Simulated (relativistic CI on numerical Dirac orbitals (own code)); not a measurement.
Level scheme of Og108+

Method of calculation: Dirac-Coulomb-Breit CI, separate exchange-only KLI orbitals for each configuration, QED by a radiative potential, unscaled Slater integrals (own radial code, finite nucleus).

Configurations in the expansion (outside the closed core 1s2): 2s²2p⁶, 2s²2p⁵3s, 2s²2p⁵3p, 2s²2p⁵3d, 2s2p⁶3s, 2s²2p⁵4s, 2s²2p⁴3s², 2s²2p⁵4p, 2s²2p⁵4d, 2s²2p⁵4f, 2s2p⁶3p, 2s²2p⁴3s3p, 2s2p⁶3d, 2s²2p⁵5s, 2s²2p⁴3s3d, 2s²2p⁵5p, 2s²2p⁴3p², 2s²2p⁵5d, 2s²2p⁵5f, 2s²2p⁵5g, 2s²2p⁴3p3d, 2s²2p⁴3d², 2s2p⁵3s², 2s2p⁶4s, 2s2p⁵3s3p, 2s2p⁶4p, 2s2p⁶4d, 2s2p⁵3s3d, 2s2p⁶4f, 2s2p⁵3p², 2s2p⁵3p3d, 2s2p⁶5s, 2s2p⁶5p, 2s2p⁶5d, 2s2p⁶5f, 2s2p⁶5g. Levels of other configurations are missing.

```tsv
No.	Configuration	Term	J	E (eV)	%	Next component (%)	Lifetime (s)
41	2s²2p⁵4f	³F	4	33431.5	72	23 ¹G	5.08e-16
42	2s²2p⁵3s	³P°	1	34663.5	67	33 ¹P°	2.36e-15
43	2s²2p⁵3s	³P°	0	34664.5	100		3.31e-14
44	2s²2p⁵3p	³D	1	34899.0	74	22 ¹P	3.69e-14
45	2s²2p⁵3p	³P	0	35048.8	65	34 ¹S	1.28e-14
46	2s2p⁶3s	³S	1	35497.7	100		2.68e-16
47	2s2p⁶3s	¹S	0	35602.7	99	1 2s²2p⁵3p ³P	2.74e-16
48	2s2p⁶3p	³P°	1	35761.0	66	33 ¹P°	1.13e-16
49	2s2p⁶3p	³P°	0	35774.6	100		2.69e-16
50	2s²2p⁵5s	³P°	2	35861.4	100		1.56e-15
51	2s²2p⁵5s	¹P°	1	35865.1	66	33 ³P°	1.43e-15
52	2s²2p⁵5p	³D	2	35912.5	50	33 ¹D	1.21e-15
53	2s²2p⁵5p	³P	1	35913.4	50	30 ³S	1.24e-15
54	2s²2p⁵5p	³D	3	36769.4	100		5.48e-15
55	2s²2p⁵5p	¹P	1	36770.3	56	37 ³S	5.62e-15
56	2s²2p⁵5p	³P	2	36774.7	67	33 ¹D	5.35e-15
57	2s²2p⁵5p	¹S	0	36793.6	66	33 ³P	4.86e-15
58	2s²2p⁵5d	³P°	0	36823.4	100		1.89e-15
59	2s²2p⁵5d	³F°	3	36823.5	53	40 ¹F°	1.83e-15
60	2s²2p⁵5d	³P°	1	36825.4	56	39 ³D°	1.32e-15
61	2s²2p⁵5d	³D°	2	36827.7	54	20 ¹D°	1.84e-15
62	2s²2p⁵5d	³F°	4	36985.1	100		1.40e-15
63	2s²2p⁵5d	¹D°	2	36988.3	47	42 ³P°	1.39e-15
64	2s²2p⁵5d	³D°	3	36991.4	71	27 ¹F°	1.39e-15
65	2s²2p⁵5d	¹P°	1	36999.0	61	28 ³P°	2.64e-16
66	2s²2p⁵5f	³G	4	37010.4	53	43 ¹G	8.83e-16
67	2s²2p⁵5f	³D	1	37011.6	100		8.89e-16
68	2s²2p⁵5f	³F	2	37013.3	50	41 ³D	8.73e-16
69	2s²2p⁵5f	³F	3	37014.1	50	24 ¹F	8.81e-16
70	2s²2p⁵5f	³G	5	37082.8	100		9.68e-16
71	2s²2p⁵5f	¹F	3	37085.6	43	41 ³D	9.70e-16
72	2s²2p⁵5f	¹D	2	37085.7	58	37 ³D	8.90e-16
73	2s²2p⁵5f	³F	4	37086.4	72	23 ¹G	9.67e-16
74	2s²2p⁵5g	³H°	5	37086.5	53	45 ¹H°	1.56e-15
75	2s²2p⁵5g	³F°	2	37087.6	100		1.56e-15
76	2s²2p⁵5g	³G°	3	37088.5	55	34 ³F°	1.56e-15
77	2s²2p⁵5g	³G°	4	37088.5	47	26 ¹G°	1.56e-15
78	2s²2p⁵5g	³H°	6	37128.8	100		1.61e-15
79	2s²2p⁵5g	¹F°	3	37129.8	56	41 ³F°	1.61e-15
80	2s²2p⁵5g	¹G°	4	37130.6	41	40 ³F°	1.61e-15
81	2s²2p⁵5g	³G°	5	37130.7	71	22 ¹H°	1.61e-15
82	2s²2p⁵3p	³D	2	39191.7	50	33 ¹D	3.01e-15
83	2s²2p⁵3p	³P	1	39196.2	50	30 ³S	3.08e-15
84	2s²2p⁵3d	³F°	2	39490.9	75	20 ¹D°	3.94e-15
85	2s²2p⁵3d	³D°	1	39514.0	50	33 ¹P°	6.82e-17
86	2s²2p⁴3s²	³P	2	39533.9	66	33 ¹D	3.57e-16
87	2s²2p⁴3s²	¹S	0	39665.6	66	33 ³P	3.58e-16
88	2s²2p⁴3s3p	³D°	2	39728.7	23	23 ⁵P°	1.07e-15
89	2s²2p⁴3s3p	³D°	3	39750.6	40	23 ⁵D°	2.01e-15
90	2s²2p⁴3s3p	¹D°	2	39770.8	25	23 ³D°	4.18e-16
91	2s²2p⁴3s3p	³P°	1	39780.5	34	22 ³D°	3.53e-16
92	2s²2p⁴3s3p	³P°	0	39862.4	78	19 ⁵D°	7.04e-16
93	2s²2p⁴3s3p	³P°	1	39894.0	51	24 ¹P°	7.01e-16
94	2s2p⁶3p	³P°	2	40028.4	99		2.51e-16
95	2s²2p⁴3p²	³P	2	40038.8	30	18 ³D	1.35e-14
96	2s2p⁶3p	¹P°	1	40049.2	67	33 ³P°	1.97e-16
97	2s²2p⁴3p²	³P	0	40170.2	62	24 ¹S	1.33e-14
98	2s²2p⁵3d	³F°	3	40233.4	44	33 ¹F°	3.38e-14
99	2s²2p⁵3d	³P°	2	40234.1	48	35 ³D°	1.77e-14
100	2s2p⁶3d	³D	2	40328.9	61	38 ¹D	2.36e-16
101	2s2p⁶3d	³D	1	40331.2	100		2.48e-16
102	2s2p⁶3d	³D	3	41055.7	100		2.64e-16
103	2s2p⁶3d	¹D	2	41078.5	61	38 ³D	2.42e-16
104	2s²2p⁴3s3p	⁵D°	4	43996.7	67	33 ³F°	
105	2s²2p⁴3s3p	³D°	3	44006.8	54	37 ⁵P°	
106	2s²2p⁴3s3p	³P°	0	44026.4	61	37 ¹S°	
107	2s²2p⁴3s3p	³S°	1	44035.6	36	34 ³P°	
108	2s²2p⁴3s3p	³P°	2	44059.4	38	28 ¹D°	
109	2s²2p⁴3s3p	³D°	3	44080.1	55	22 ¹F°	
110	2s²2p⁴3s3p	³P°	2	44129.4	49	20 ⁵S°
```

Energies count from the lowest computed level; ° marks odd parity; lifetimes are radiative, by E1, M1, E2, M2 decay to levels of this space only; some are left blank where a channel outside the calculation adds to the decay or the decay crosses a small, uncertain gap.

The mean weight of the leading LS term, summed over parents, in these 70 levels is 65 %, and that of the leading jj configuration (from the same eigenvectors) 100 %, so jj coupling describes them better and the LS labels are nominal.

At this charge energies of transitions that change n are usually good to better than 1 %, and those within a shell (Δn = 0) to a few per cent.

LS names give the leading component of a level, which can be under half, so a name can repeat, a term be missing and a line seem to break the LS rules.

Run time: the run behind this took 5.7 s on one thread (processor not recorded).
